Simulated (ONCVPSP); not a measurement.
## Plane-wave convergence, ONCV potential for Ga (Z = 31)

ONCVPSP 4.0.1 input, shortened (lines: element, Z, core and valence counts, functional; n l f; lmax; l rc ep ncon nbas qcut; lloc lpopt rc5 dvloc0; l nproj debl; icmod fcfact rcfact), LDA (Perdew-Zunger), scalar-relativistic:

```
  Ga 31.00    3    5        3      upf
    1    0    2.00
    2    0    2.00
    2    1    6.00
    3    0    2.00
    3    1    6.00
    3    2   10.00
    4    0    2.00
    4    1    1.00
    2
    0    0.85    0.00    4    7   16.80
    1    1.20    0.00    4    9   13.20
    2    1.05    0.00    4    8   17.20
    4    5    0.80    0.00
    0    2    1.30
    1    2    0.70
    2    3    2.20
    3    2.50    1.25
```

Question: For each optimised wave give the share of its norm inside rc, the residual kinetic energy above qcut (Ha) and the cutoffs (Ha) for errors of 10, 1, 0.1 and 0.01 mHa per electron.

Answer:

| wave | norm inside rc | residual KE | 10 mHa | 1 mHa | 0.1 mHa | 0.01 mHa |
| --- | --- | --- | --- | --- | --- | --- |
| 3s | 0.810 | 2.9e-07 | 72.3 | 91.0 | 106.3 | 119.3 |
| 4s | 0.032 | 1.9e-08 | 52.3 | 75.8 | 94.9 | 110.8 |
| 3p | 0.951 | 2.4e-08 | 43.2 | 54.2 | 63.6 | 71.7 |
| 4p | 0.023 | 1.9e-09 | 26.9 | 40.3 | 52.0 | 62.1 |
| 3d | 0.769 | 7.6e-08 | 88.8 | 105.1 | 118.9 | 129.4 |
| d projector 2 | 0.041 | 4.0e-08 | 73.7 | 94.5 | 111.8 | 125.4 |
| d projector 3 | 0.067 | 3.4e-07 | 85.1 | 105.0 | 121.7 | 133.9 |

The occupied waves need 105 Ha and 119 Ha for 1 and 0.1 mHa. 1 of 4 tests not solved or not reliable.

The ONCVPSP run behind this took 4.1 s of wall time on one thread (processor not recorded).
